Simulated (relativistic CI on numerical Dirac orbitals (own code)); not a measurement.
## Line list: Forbidden lines, Db5+

Calculated at this level of theory: Dirac-Coulomb-Breit CI, orbitals from a KLI potential per configuration, model QED, valence Slater integrals scaled by 0.85, P86 correlation energy added to each configuration (own radial code, finite nucleus).

CI space (outside the closed core [Xe] 4f14 5d10): 5f14 6s2 6p6, 5f14 6s2 6p5 6d, 5f13 6s2 6p6 6d, 5f13 6s2 6p6 7s, 5f13 6s2 6p6 5g, 5f14 6s2 6p5 6f, 5f13 6s2 6p6 7p, 5f14 6s2 6p5 7s, 5f13 6s2 6p6 8s, 5f13 6s2 6p6 7d, 5f13 6s2 6p6 6f, 5f14 6s 6p6 6d, 5f14 6s2 6p5 7p. Double excitations out of closed p, d and f shells are left out; levels of such configurations are missing from the list, as are those of other unlisted configurations, and high levels can miss mixing partners.

| λ vac (nm) | Lower | Upper | Type | A (s⁻¹) | E lower (eV) | E upper (eV) |
| --- | --- | --- | --- | --- | --- | --- |
| 201.61 | 5f13 6s2 6p6 6d 3P°_2 [2] | 5f13 6s2 6p6 7s 3F°_4 [20] | E2 | 4.59e+01 | 24.2968 | 30.4466 |
| 220.20 | 5f13 6s2 6p6 6d 3H°_5 [3] | 5f13 6s2 6p6 7s 1F°_3 [22] | E2 | 4.60e+01 | 25.0268 | 30.6574 |
| 226.92 | 5f13 6s2 6p6 6d 3H°_5 [3] | 5f13 6s2 6p6 7s 3F°_3 [21] | E2 | 2.67e+01 | 25.0268 | 30.4905 |
| 228.76 | 5f13 6s2 6p6 6d 3H°_5 [3] | 5f13 6s2 6p6 7s 3F°_4 [20] | E2 | 1.31e+01 | 25.0268 | 30.4466 |
| 249.21 | 5f13 6s2 6p6 6d 3D°_3 [4] | 5f13 6s2 6p6 7s 3F°_4 [20] | E2 | 2.28e+01 | 25.4715 | 30.4466 |
| 263.90 | 5f13 6s2 6p6 6d 3G°_4 [5] | 5f13 6s2 6p6 7s 3F°_4 [20] | E2 | 1.99e+01 | 25.7483 | 30.4466 |
| 291.33 | 5f13 6s2 6p6 6d 3P°_2 [2] | 5f13 6s2 6p6 6d 3F°_2 [13] | M1 | 4.16e+01 | 24.2968 | 28.5526 |
| 331.36 | 5f13 6s2 6p6 6d 3D°_3 [4] | 5f13 6s2 6p6 6d 3G°_3 [16] | M1 | 3.74e+01 | 25.4715 | 29.2132 |
| 348.85 | 5f13 6s2 6p6 6d 3F°_4 [9] | 5f13 6s2 6p6 6d 3G°_4 [23] | M1 | 6.07e+01 | 27.2566 | 30.8107 |
| 356.91 | 5f13 6s2 6p6 6d 3H°_6 [6] | 5f13 6s2 6p6 6d 3H°_5 [18] | M1 | 2.72e+02 | 26.5490 | 30.0228 |
| 357.22 | 5f13 6s2 6p6 6d 1D°_2 [8] | 5f13 6s2 6p6 6d 3D°_2 [19] | M1 | 1.03e+02 | 26.7608 | 30.2316 |
| 357.83 | 5f13 6s2 6p6 6d 3G°_4 [5] | 5f13 6s2 6p6 6d 3G°_3 [16] | M1 | 2.46e+02 | 25.7483 | 29.2132 |
| 364.57 | 5f13 6s2 6p6 6d 3F°_4 [9] | 5f13 6s2 6p6 7s 1F°_3 [22] | M1 | 9.67e+01 | 27.2566 | 30.6574 |
| 379.83 | 5f13 6s2 6p6 6d 3D°_3 [10] | 5f13 6s2 6p6 7s 1F°_3 [22] | M1 | 4.06e+01 | 27.3932 | 30.6574 |
| 380.72 | 5f13 6s2 6p6 6d 3G°_5 [11] | 5f13 6s2 6p6 6d 3G°_4 [23] | M1 | 1.91e+02 | 27.5541 | 30.8107 |
| 383.39 | 5f13 6s2 6p6 6d 3F°_4 [9] | 5f13 6s2 6p6 7s 3F°_3 [21] | M1 | 1.01e+02 | 27.2566 | 30.4905 |
| 388.97 | 5f13 6s2 6p6 6d 3H°_5 [3] | 5f13 6s2 6p6 6d 3H°_4 [12] | M1 | 2.11e+02 | 25.0268 | 28.2143 |
| 400.30 | 5f13 6s2 6p6 6d 3D°_3 [10] | 5f13 6s2 6p6 7s 3F°_3 [21] | M1 | 3.32e+01 | 27.3932 | 30.4905 |
| 400.42 | 5f13 6s2 6p6 6d 3P°_2 [2] | 5f13 6s2 6p6 6d 3D°_3 [10] | M1 | 1.50e+01 | 24.2968 | 27.3932 |
| 402.41 | 5f13 6s2 6p6 6d 3D°_3 [4] | 5f13 6s2 6p6 6d 3F°_2 [13] | M1 | 2.08e+02 | 25.4715 | 28.5526 |
| 436.81 | 5f13 6s2 6p6 6d 3D°_3 [10] | 5f13 6s2 6p6 6d 3D°_2 [19] | M1 | 1.52e+02 | 27.3932 | 30.2316 |
| 490.58 | 5f13 6s2 6p6 6d 3H°_5 [3] | 5f13 6s2 6p6 6d 3G°_5 [11] | M1 | 1.36e+01 | 25.0268 | 27.5541 |
| 502.22 | 5f13 6s2 6p6 6d 3G°_5 [11] | 5f13 6s2 6p6 6d 3H°_5 [18] | M1 | 2.08e+01 | 27.5541 | 30.0228 |
| 503.20 | 5f13 6s2 6p6 6d 3P°_2 [2] | 5f13 6s2 6p6 6d 1D°_2 [8] | M1 | 2.57e+01 | 24.2968 | 26.7608 |
| 556.04 | 5f13 6s2 6p6 6d 3H°_5 [3] | 5f13 6s2 6p6 6d 3F°_4 [9] | M1 | 1.56e+01 | 25.0268 | 27.2566 |
| 582.62 | 5f13 6s2 6p6 6d 3P°_1 [7] | 5f13 6s2 6p6 6d 3P°_0 [14] | M1 | 1.89e+02 | 26.6669 | 28.7950 |
| 645.17 | 5f13 6s2 6p6 6d 3D°_3 [4] | 5f13 6s2 6p6 6d 3D°_3 [10] | M1 | 2.52e+01 | 25.4715 | 27.3932 |
| 685.55 | 5f13 6s2 6p6 6d 3H°_4 [12] | 5f13 6s2 6p6 6d 3H°_5 [18] | M1 | 3.25e+01 | 28.2143 | 30.0228 |
| 686.60 | 5f13 6s2 6p6 6d 3G°_4 [5] | 5f13 6s2 6p6 6d 3G°_5 [11] | M1 | 2.35e+01 | 25.7483 | 27.5541 |
| 814.49 | 5f13 6s2 6p6 6d 3H°_5 [3] | 5f13 6s2 6p6 6d 3H°_6 [6] | M1 | 2.19e+01 | 25.0268 | 26.5490 |

Terms are leading LS components. Brackets give the number of a level in order of energy, since labels repeat. The list gives strong lines, with weight on those to low levels, among the lowest 149 of 157 levels, so that lines to higher ones, which can be the strongest, are missing. Levels whose partners in the same complex of configurations lie outside the list can be far off, and so can their lines. Rates are taken at the computed energies, electric ones in the length gauge.

At this charge configurations can still be misplaced by up to about 7 % of their energy. Levels and lines within the n = 5 or 6 shells can be off by up to 10 % or somewhat more, and those that change n by about 2 %, since core polarisation is missing. Levels that differ in their count of f electrons can be misplaced by several ten thousand cm⁻¹, since the correlation energy of f electrons is missing or only estimated; rates across such gaps can be off by orders of magnitude.

LS names give the leading component of a level, which can be under half, so a name can repeat, a term be missing and a line seem to break the LS rules.

Cost: the calculation behind this took 2.2 s of wall time on one thread of Intel Xeon Platinum 8375C (Ice Lake). The host was shared with other jobs.
